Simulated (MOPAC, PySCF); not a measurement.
The same groups moved round the core (cyclohexane boryl+boryl). Gas-phase values, no solvent. One relaxed conformer stands for each flexible species; it need not be the lowest. Strings in code marks are SMILES.

Quantity: electronic energy of isomers of C6H14B2 relative to `BC1(B)CCCCC1`, in kJ/mol. Semi-empirical values (MOPAC) are differences of heats of formation.

Level 1: B3LYP-D3(BJ)/def2-TZVP // B3LYP-D3(BJ)/def2-SVP (PySCF)
Level 2: PBE-D3(BJ)/def2-TZVP // B3LYP-D3(BJ)/def2-SVP (PySCF)
Level 3: frozen-core MP2/6-31G* // B3LYP-D3(BJ)/def2-SVP (PySCF)
Level 4: AM1 // B3LYP-D3(BJ)/def2-SVP (MOPAC)

```csv
species,level 1,level 2,level 3,level 4
`B[C@H]1CC[C@H](B)CC1`,12.05,13.95,20.63,-2.97
`B[C@@H]1CCCC[C@@H]1B`,10.22,12.29,18.50,-3.42
`B[C@@H]1CCCC[C@H]1B`,13.08,15.26,21.29,-1.15
`B[C@@H]1CCC[C@H](B)C1`,12.88,14.91,22.00,-2.13
`B[C@H]1CC[C@@H](B)CC1`,12.38,14.36,21.17,-2.37
```
